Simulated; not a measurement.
The nuclear charge of the curium ion Cm2+ is varied continuously with 94 electrons held in [Rn] 5f8. Method: Dirac Kohn-Sham, PBE, spin-unpolarised, spherical densities, finite nucleus; open shells fill j = l - 1/2 first; Fermi nuclear charge, rms radius 5.8153 fm; computed with a radial shooting solver on a logarithmic mesh with Libxc functionals. By the Hellmann-Feynman theorem dE/dZ = E(electron-nucleus)/Z, the electronic potential at the nucleus (averaged over a nucleus of fixed radius).

| Z | E (hartree) | E(electron-nucleus)/Z (hartree) | HOMO | e(HOMO) (eV) | <r> HOMO (bohr) |
|---|---|---|---|---|---|
| 95 | -30496.3769 | -834.492 | 5f7/2 | -4.185 | 1.545 |
| 95.5 | -30915.6298 | -842.525 | 5f7/2 | -9.520 | 1.396 |
| 96 | -31338.9090 | -850.600 | 5f7/2 | -15.848 | 1.305 |
| 96.5 | -31766.2391 | -858.730 | 5f7/2 | -22.906 | 1.237 |
| 97 | -32197.6494 | -866.922 | 5f7/2 | -30.573 | 1.183 |

The central difference of E at Z = 96 is -850.609 hartree, to compare with the third column; the second derivative is -16.2 hartree.

Timing: 5 timed runs behind this took 0.21 to 0.23 s of wall time each (median 0.21 s), on one thread (processor not recorded).
